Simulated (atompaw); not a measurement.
Si: PAW (atompaw) pseudisation with PBE, scalar-relativistic reference atom.

atompaw 4.2.0.5 was run on this input:

```
Si 14
GGA-PBE scalarrelativistic loggrid 1500 logderivrange -3 5 201
3 3 0 0 0 0
3 1 2
0 0 0
c
c
v
c
v
1
1.75 1.35 1.60 1.30
y
-0.35
n
y
0.35
n
bloechl besselshape
2 0 troulliermartins
PWSCFOUT
UPFDX 0.0125d0 UPFXMIN -7.d0 UPFZMESH 14.d0
END
```

Command:

```bash
atompaw < Si.input > Si.log
```

Resulting log (summary file):

```
[... start of the log left out ...]
   3  1      2.0000000E+00 -2.9996295E-01

 Total energy
   Total                    :     -579.67368138938764
   Valence                  :      -46.32758577969085

 PAW parameters:
       lmax =            1
         rc =    1.7508523367951270
        irc =         1017
   rc_shape =    1.3590939610589852
    rc_vloc =    1.6048636657411239
    rc_core =    1.3063543646158686
   Vloc: Norm-conserving Troullier-Martins with l= 2;e=   0.0000E+00
   Projector type: Bloechl + Gram-Schmidt ortho.
   Bessel compensation charge shape zeroed at   1.3591E+00

 Number of basis functions     4
 No.   n  nodes  l      Energy         Cp coeff         Occ
  1    3    2    0   -0.7947292E+00 -0.1760566E+02  0.2000000E+01
  2  999    3    0   -0.3500000E+00  0.3822775E+01  0.0000000E+00
  3    3    1    1   -0.2999630E+00 -0.1323332E+02  0.2000000E+01
  4  999    2    1    0.3500000E+00  0.1831788E+02  0.0000000E+00

 Eigenvalues of overlap operator (in the basis of projectors):
    1       -7.62290959E-02
    2       -4.34045783E-02
    3        3.02001589E+00
    4        7.43964307E+00

The overlap operator has at least one negative eigenvalue!
It might be not positive definite...
Program is stopping.
This probably means that your projectors are too similar
or that your PAW basis is incomplete.
Advice: try to change your input parameters (f.i. : reference energies).
```

The run stopped because the overlap operator built from these waves and projectors is not positive definite.

The run took about 1.5 s on one core of a shared server CPU.
